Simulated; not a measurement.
Harmonic frequencies (cm⁻¹) at PBE0-D4/def2-TZVP from the program: 75, 179, 186, 336, 615, 694, 802, 928, 934, 1085, 1305, 1314, 1459, 1473, 2617, 3083, 3186, 3188.

Each molecule was computed in one conformer, which needn't be the lowest.

(1) Which molecule is it?
A. `CB(F)[SeH]`
B. `NB(N)Cl`
C. `B[Se]CF`
D. `C[Se]BF`

## Answers

(1) D.

Wall times of runs on species here: PBE0-D4/def2-TZVP vibrational analysis (4 runs), 43 s to 2.4 min each. They ran on 2 to 4 threads of Arm Neoverse V1 or Arm Neoverse V2 (where recorded). Some shared hosts; development build.
